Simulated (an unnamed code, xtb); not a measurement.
One start relaxed at several levels (xtb for GFN2-xTB, else the unnamed code in def2-TZVP with def2 ECPs; correlated levels with the program's default frozen cores; the unnamed code runs restricted): LaOF, start shape: bent 90.

```xyz
3

La    -0.3644    -0.7368    -0.8365
O      0.0699     1.6204    -0.8124
F      0.2945    -0.8836     1.6489
```
Charge 0, spin multiplicity 1.

CCSD(T) started from a stationary point reached with r2SCAN/def2-TZVP with def2 ECPs. Bonds are judged by distance (1.2 times the sum of covalent radii, 1.32 for bridging hydrogen, 1.5 where pieces are held stiffly; atoms across a flat four-ring of two O, N, S or halogen bridges, and doubly bridged s-block atoms, are not joined).

| level | first stationary point | lowering from it (kcal/mol) | final structure | point group | F–La bonds (Å) | La–O bonds (Å) | lowest mode (cm⁻¹) | rough cost (core-s, shared machine) |
|---|---|---|---|---|---|---|---|---|
| GFN2-xTB | minimum | 0.0 | same bonds, bent, 100° | Cs | 2.164 | 2.107 | 114 | - |
| r2SCAN | minimum | 0.0 | same bonds, bent, 109° | Cs | 2.176 | 1.941 | 165 | 60 |
| CCSD(T) | minimum | 0.0 | same bonds, bent, 111° | Cs | 2.194 | 1.945 | 159 | 2000 (from a pre-relaxed start) |

Spin–orbit coupling is left out, which matters for heavy atoms.
CCSD(T): Frozen orbitals beyond the core potentials: 2.
